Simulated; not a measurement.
Species: Fr68+. Configuration: [Ar] 3d1. All-electron calculation, scalar-relativistic Kohn-Sham, SCAN, spin-polarised, spherical densities, finite nucleus; open shells are filled with parallel spins first (spin-orbit coupling, left out, can overturn this in heavy ions); meta-GGA in the generalised Kohn-Sham scheme; Fermi nuclear charge, rms radius 5.6951 fm. Program: a radial shooting solver on a logarithmic mesh with Libxc functionals.

Unscreened Slater integrals over Kohn-Sham orbitals (eV). They are taken over the spin-up orbitals.

integral    value
F0(3d,3d)  181.37
F2(3d,3d)  94.078
F4(3d,3d)  60.944
F0(3d,3p)  168.21
F2(3d,3p)  80.596
G1(3d,3p)  84.892
G3(3d,3p)  57.245
F0(3d,3s)  168.47
G2(3d,3s)  68.060
F0(3d,2p)  228.80
F2(3d,2p)  70.362
G1(3d,2p)  66.895
G3(3d,2p)  38.543
F0(3p,3p)  160.81
F2(3p,3p)  80.099
F0(3p,3s)  160.69
G1(3p,3s)  104.50
F0(3p,2p)  213.14
F2(3p,2p)  54.986
G0(3p,2p)  22.240
G2(3p,2p)  24.585
F0(3s,3s)  160.96
F0(3s,2p)  210.18
G1(3s,2p)  22.222
F0(2p,2p)  437.87
F2(2p,2p)  206.16

Derived for the open shells (J is the average intra-shell exchange parameter used in DFT+U). 3d: Racah B = F2/49 - 5 F4/441 = 1.229 eV, C = 35 F4/441 = 4.837 eV, C/B = 3.94, F4/F2 = 0.648, J = (F2 + F4)/14 = 11.07 eV.

The run behind this took 0.12 s on one thread (processor not recorded).
